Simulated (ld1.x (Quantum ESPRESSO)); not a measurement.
## Building the PAW potential for Lu (PBEsol, scalar-relativistic).

Lu, PAW, made with ld1.x (Quantum ESPRESSO) 7.5 (PBEsol, scalar-relativistic). Core [Kr] 4d10, reference 4f14 5s2 5p6 5d1 6s2 6p0. Waves: 5s (bound): rcut 2.10, rcutus 2.25 bohr; 6s (bound): rcut 2.10, rcutus 2.25 bohr; 5p (bound): rcut 2.05, rcutus 2.35 bohr; 6p (bound, empty): rcut 2.05, rcutus 2.35 bohr; 5d (bound): rcut 3.15, rcutus 3.45 bohr; 5d channel at 0.3 Ry: rcut 3.15, rcutus 3.45 bohr; 4f (bound): rcut 0.80, rcutus 0.95 bohr; 4f channel at -0.15 Ry: rcut 0.80, rcutus 0.95 bohr. Local part: all-electron potential smoothed inside 1.05 bohr (lloc = -1). Core correction: Bessel-smoothed model core inside 0.80 bohr. Augmentation charge: BESSEL, radius 0.85 bohr.

All-electron outer shells of the reference configuration (PBEsol, scalar-relativistic, ld1.x):

| shell | level (eV) | outermost node (bohr) | outermost maximum (bohr) |
| --- | --- | --- | --- |
| 4p | -357.81 | 0.25 | 0.47 |
| 4d | -191.76 | 0.23 | 0.48 |
| 5s | -61.09 | 0.57 | 1.04 |
| 5p | -31.68 | 0.61 | 1.19 |
| 4f | -9.65 | – | 0.47 |
| 6s | -4.67 | 1.41 | 3.04 |
| 5d | -1.77 | 0.68 | 1.84 |
| 6p | -1.32 | 1.73 | 4.26 |

Does the generator finish with these settings?

Yes, a potential is produced and its reference levels are reproduced.

What does a ghost test show?

Ghost state, extra bound levels that the all-electron valence spectrum of the same l lacks: d at -3.9 eV (s, p not tested). A true bound ghost makes a file unfit for plane-wave use.

Is the overlap operator S = 1 + Σ q|β⟩⟨β| positive definite (Bessel basis up to 400 Ry)?

No: its lowest eigenvalue is -0.631, in the p channel, so the generalised eigenproblem breaks down once the basis is large enough.

Test run stopped at test 1 of 7 (negative rho).

Its overlap operator is not positive definite in a basis up to 400 Ry (lowest eigenvalue s -0.14, p -0.63), so the file is unfit for use: the generalised eigenproblem breaks down once the basis is large enough, and its test numbers describe a broken file.

Run time: the run behind this took 3.5 s (wall time) on one thread (processor not recorded).
